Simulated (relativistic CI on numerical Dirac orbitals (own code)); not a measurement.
**Energy levels of Rn LI**

Calculated at this level of theory: Dirac-Coulomb-Breit CI, separate exchange-only KLI orbitals for each configuration, a model potential for QED, unscaled Slater integrals (own radial code, finite nucleus).

CI space (outside the closed core [Ar] 3d10): 4s2.4p6, 4s2.4p5.4d, 4s2.4p5.4f, 4s.4p6.4d, 4s.4p6.4f, 4p6.4d.4f, 4s2.4p5.5s, 4p6.4d2, 4p5.4d3, 4p5.4d2.4f, 4p5.4d2.5s, 4p6.4f2, 4p5.4d.4f2, 4p5.4f3, 4p5.4f2.5s. Double excitations out of closed p, d and f shells are left out; levels of such configurations are missing from the list, as are those of other unlisted configurations, and high levels can miss mixing partners.

| No. | Configuration | Term | J | E (eV) | % | Landé g | Lifetime (s) |
| --- | --- | --- | --- | --- | --- | --- | --- |
| 1 | 4s2.4p6 | 1S | 0 | 0.00 | 100 |  |  |
| 2 | 4s2.4p5.4d | 3P° | 0 | 191.49 | 100 |  |  |
| 3 | 4s2.4p5.4d | 3P° | 1 | 198.23 | 69 | 1.185 | 8.12e-11 |
| 4 | 4s2.4p5.4d | 3F° | 3 | 201.02 | 56 | 1.064 | 2.89e-02 |
| 5 | 4s2.4p5.4d | 3D° | 2 | 202.91 | 53 | 1.070 | 1.79e-03 |
| 6 | 4s2.4p5.4d | 3F° | 4 | 239.59 | 100 | 1.244 | 2.96e-06 |
| 7 | 4s2.4p5.4d | 1D° | 2 | 242.83 | 47 | 1.201 | 1.90e-06 |
| 8 | 4s2.4p5.4d | 3D° | 3 | 249.60 | 70 | 1.227 | 1.74e-06 |
| 9 | 4s2.4p5.4d | 1P° | 1 | 271.27 | 51 | 0.949 | 6.24e-13 |
| 10 | 4s2.4p5.4d | 3F° | 2 | 406.48 | 73 | 0.763 | 1.15e-08 |
| 11 | 4s2.4p5.4d | 1P° | 1 | 432.08 | 48 | 0.846 | 1.75e-13 |
| 12 | 4s2.4p5.4d | 3P° | 2 | 450.66 | 45 | 1.272 | 1.14e-08 |
| 13 | 4s2.4p5.4d | 3F° | 3 | 453.85 | 42 | 1.105 | 1.09e-08 |
| 14 | 4s2.4p5.4f | 3D | 1 | 474.67 | 95 | 0.494 | 2.30e-12 |
| 15 | 4s2.4p5.4f | 3D | 2 | 482.10 | 68 | 1.015 | 1.76e-12 |
| 16 | 4s2.4p5.4f | 3G | 4 | 484.77 | 56 | 1.031 | 1.26e-12 |
| 17 | 4s2.4p5.4f | 3F | 3 | 488.70 | 55 | 1.016 | 1.22e-12 |
| 18 | 4s2.4p5.4f | 3G | 5 | 494.08 | 100 | 1.194 | 1.70e-12 |
| 19 | 4s2.4p5.4f | 1F | 3 | 497.12 | 49 | 1.118 | 1.89e-12 |
| 20 | 4s2.4p5.4f | 3F | 4 | 502.68 | 70 | 1.171 | 1.62e-12 |
| 21 | 4s2.4p5.4f | 1D | 2 | 504.36 | 63 | 0.926 | 1.91e-12 |
| 22 | 4s.4p6.4d | 3D | 1 | 561.30 | 95 | 0.493 | 2.20e-13 |
| 23 | 4s.4p6.4d | 3D | 2 | 563.94 | 69 | 1.107 | 2.50e-13 |
| 24 | 4s.4p6.4d | 3D | 3 | 600.54 | 97 | 1.318 | 2.65e-13 |
| 25 | 4s.4p6.4d | 1D | 2 | 610.90 | 72 | 1.039 | 2.64e-13 |
| 26 | 4s2.4p5.4f | 3G | 3 | 692.21 | 72 | 0.822 | 1.24e-12 |
| 27 | 4s2.4p5.4f | 3F | 2 | 700.59 | 44 | 0.881 | 1.16e-12 |
| 28 | 4s2.4p5.4f | 3D | 3 | 706.30 | 51 | 1.194 | 1.18e-12 |
| 29 | 4s2.4p5.4f | 3G | 4 | 706.70 | 40 | 1.079 | 1.70e-12 |
| 30 | 4s.4p6.4f | 3F° | 2 | 843.10 | 100 | 0.660 | 2.38e-13 |
| 31 | 4s.4p6.4f | 3F° | 3 | 845.05 | 79 | 1.059 | 2.29e-13 |
| 32 | 4s.4p6.4f | 3F° | 4 | 855.10 | 100 | 1.244 | 2.38e-13 |
| 33 | 4s.4p6.4f | 1F° | 3 | 860.02 | 79 | 1.012 | 2.41e-13 |
| 34 | 4s2.4p5.5s | 3P° | 2 | 1033.24 | 100 | 1.494 | 9.61e-11 |
| 35 | 4s2.4p5.5s | 1P° | 1 | 1035.69 | 66 | 1.163 | 1.03e-13 |
| 36 | 4p6.4d2 | 3F | 2 | 1121.79 | 72 | 0.767 |  |
| 37 | 4p6.4d2 | 3P | 0 | 1133.36 | 69 |  |  |
| 38 | 4p6.4d2 | 3F | 3 | 1163.25 | 99 | 1.077 |  |
| 39 | 4p6.4d2 | 3P | 2 | 1168.58 | 50 | 1.173 |  |
| 40 | 4p6.4d2 | 1G | 4 | 1170.33 | 71 | 1.064 |  |
| 41 | 4p6.4d2 | 3P | 1 | 1170.45 | 99 | 1.495 |  |
| 42 | 4p6.4d2 | 3F | 4 | 1208.99 | 71 | 1.173 |  |
| 43 | 4p6.4d2 | 1D | 2 | 1213.30 | 47 | 1.206 |  |
| 44 | 4p6.4d2 | 1S | 0 | 1225.79 | 69 |  |  |
| 45 | 4s2.4p5.5s | 3P° | 0 | 1243.08 | 100 |  | 9.42e-11 |
| 46 | 4s2.4p5.5s | 3P° | 1 | 1244.29 | 66 | 1.322 | 3.07e-13 |
| 47 | 4p5.4d3 | 3D° | 2 | 1313.30 | 27 | 1.100 |  |
| 48 | 4p5.4d3 | 5D° | 1 | 1316.06 | 28 | 1.012 |  |
| 49 | 4p5.4d3 | 5D° | 0 | 1317.86 | 49 |  |  |
| 50 | 4p5.4d3 | 3F° | 3 | 1319.79 | 25 | 1.064 |  |
| 51 | 4p5.4d3 | 5F° | 3 | 1349.65 | 37 | 1.284 |  |
| 52 | 4p5.4d3 | 5S° | 2 | 1352.69 | 30 | 1.563 |  |
| 53 | 4p5.4d3 | 5G° | 4 | 1353.35 | 32 | 1.197 |  |
| 54 | 4p5.4d3 | 5D° | 2 | 1355.58 | 38 | 1.073 |  |
| 55 | 4p5.4d3 | 5D° | 1 | 1356.41 | 40 | 0.980 |  |
| 56 | 4p5.4d3 | 3P° | 0 | 1358.01 | 40 |  |  |
| 57 | 4p5.4d3 | 3G° | 5 | 1358.13 | 32 | 1.151 |  |
| 58 | 4p5.4d3 | 3G° | 3 | 1358.25 | 44 | 1.018 |  |
| 59 | 4p5.4d3 | 3F° | 4 | 1358.49 | 31 | 1.100 |  |
| 60 | 4p5.4d3 | 3H° | 6 | 1359.42 | 44 | 1.115 |  |
| 61 | 4p5.4d3 | 3G° | 4 | 1362.84 | 32 | 1.096 |  |
| 62 | 4p5.4d3 | 3D° | 2 | 1363.36 | 32 | 1.199 |  |
| 63 | 4p5.4d3 | 3S° | 1 | 1363.40 | 33 | 1.623 |  |
| 64 | 4p5.4d3 | 3G° | 3 | 1364.14 | 26 | 1.154 |  |
| 65 | 4p5.4d3 | 3G° | 5 | 1368.34 | 32 | 1.077 |  |
| 66 | 4p5.4d3 | 3G° | 3 | 1371.65 | 48 | 0.838 |  |
| 67 | 4p5.4d3 | 3F° | 4 | 1372.00 | 35 | 1.208 |  |
| 68 | 4p5.4d3 | 3P° | 2 | 1373.74 | 32 | 1.233 |  |
| 69 | 4p5.4d3 | 3F° | 2 | 1377.74 | 33 | 0.846 |  |
| 70 | 4p5.4d3 | 3D° | 3 | 1379.74 | 42 | 1.246 |  |

Energies count from the lowest computed level; ° marks odd parity; lifetimes are radiative, by E1, M1, E2, M2, E3 decay to levels of this space only; some are left blank where a channel outside the calculation adds to the decay or the decay crosses a small, uncertain gap.

The mean weight of the leading LS term, summed over parents, in these 70 levels is 59 %, and that of the leading jj configuration (from the same eigenvectors) 96 %, so jj coupling describes them better and the LS labels are nominal.

At this charge energies of transitions that change n are usually good to better than 1 %, and those within a shell (Δn = 0) to a few per cent.

LS names give the leading component of a level, which can be under half, so a name can repeat, a term be missing and a line seem to break the LS rules.

Time and hardware: the calculation behind this took 0.95 s of wall time on one thread of Intel Xeon 6975P-C (Granite Rapids). The host was shared with other jobs, which can slow a run.
